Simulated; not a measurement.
Energy profile

The step: CH₄BFO ([CH3][O][BH][F]) → CH₂BFO ([F][B]1[CH2][O]1) + H₂; bonds formed: B1–C4, H2–H5; bonds broken: B1–H2, C4–H5 (atoms numbered as in the saddle structure below).

```xyz
8
angstrom
B -0.0127 -0.7234 -0.0658
H 0.4844 -0.8132 -1.3016
O -1.2486 -0.0655 -0.0715
C -0.2208 0.8034 0.3578
H 0.8487 -0.0732 -0.7676
F 0.3927 -1.7811 0.6605
H -0.0907 1.7001 -0.2462
H -0.1531 0.9526 1.4345
```

Electronic energies by CCSD(T) at an estimated basis limit (MP2 extrapolated from triple and quadruple zeta, plus CCSD(T) − MP2 in triple zeta), on PBE0-D4/def2-TZVP structures; CH$_{4}$BFO, singlet; no counterpoise correction. Program: an electronic-structure code. Basis: def2-TZVPP and def2-QZVPP. Cores are frozen in the correlated methods. Extrapolation: Hartree–Fock as exp(−7.88 √X), correlation as X^−2.97.

**Question.** Give the profile in eV, counted from the start structure. (Judge from chemistry; the value comes from the calculation.)

**Answer.** Computed:
| point | eV |
| --- | --- |
| start structure | 0.000 |
| saddle | 3.350 |
| end structure | 2.164 |
| separated: CH$_{2}$BFO (linked as [F][B]1[CH2][O]1; B1, O3, C4, F6, H7, H8; singlet) + H$_{2}$ (H2, H5; singlet) | 2.195 |

T1 diagnostic: at most 0.015.

For scale, one of the runs: CCSD(T)/def2-TZVPP, 180 basis functions, launched by `dft run in.yaml --threads 2 --pin off --events-out ev --progress --plain --max-ram 4352MiB`. The run took 44 s on 2 CPU threads of an Intel Xeon Platinum 8488C (shared host), with 1.9 GiB of host memory at its peak.
